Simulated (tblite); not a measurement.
Start geometry of `C=C[C@]1(C(F)(F)Cl)CO1` from a force field or distance geometry (Å):
```
atom  x, y, z in Å
C1     1.827   -1.021   -0.110
C2     0.709   -0.754    0.567
C3    -0.336    0.064   -0.048
C4    -0.281    1.579    0.057
F5    -1.339    2.207   -0.564
F6    -0.149    1.947    1.380
Cl7    1.230    2.092   -0.768
C8    -1.655   -0.639   -0.192
O9    -0.874   -0.318   -1.294
H10    1.941   -0.632   -1.115
H11    2.564   -1.629    0.389
H12    0.568   -1.141    1.588
H13   -2.538   -0.019    0.072
H14   -1.667   -1.736    0.015
```

Q: What comes out of this run: GFN2-xTB geometry optimisation, gas phase (tblite 0.8.0)?

A: 
```
atom  x, y, z in Å
C1     1.645   -1.425   -0.114
C2     0.956   -0.478    0.495
C3    -0.254    0.148   -0.102
C4    -0.395    1.628    0.225
F5    -1.509    2.168   -0.288
F6    -0.480    1.812    1.560
Cl7    1.014    2.542   -0.376
C8    -1.489   -0.623   -0.345
O9    -0.650   -0.215   -1.386
H10    1.361   -1.773   -1.093
H11    2.511   -1.873    0.339
H12    1.222   -0.099    1.471
H13   -2.452   -0.129   -0.289
H14   -1.480   -1.684   -0.121
```

The energy falls by 0.488 eV over 113 L-BFGS steps, the largest force on an atom goes from 2.21 to 0.006 eV/Å, and the atoms move by 0.574 Å rms after alignment. The bond that changes most is C4–F5 (CF2 carbon to fluorine of a CF2 group), which shortens by 0.038 Å. Bonds longer at the end by more than 0.005 Å: 2 of 14; shorter: 10. Among the angles that change most is C2–C3–C8, from 114.0° to 121.8°. Among the dihedrals that turn most is C1–C2–C3–O9, from 55° to -4°. Rotational constants go from 1721, 1404, 1081 to 1891, 1247, 1015 MHz. The orientation of the end geometry is arbitrary; only internal coordinates are fixed.

Its GFN2-xTB frequencies are all real (lowest 41 cm⁻¹). One conformer, not necessarily the lowest.

All values are computed, not measured.

Wall-clock times with 14 atoms in the input: GFN2-xTB harmonic vibrations run, 0.79 s; GFN2-xTB geometry optimisation, 1.3 s. They ran on one thread of Arm Neoverse N1. The times give a sense of scale, and aren't a controlled comparison. The hosts were shared with other jobs, which can slow a run.
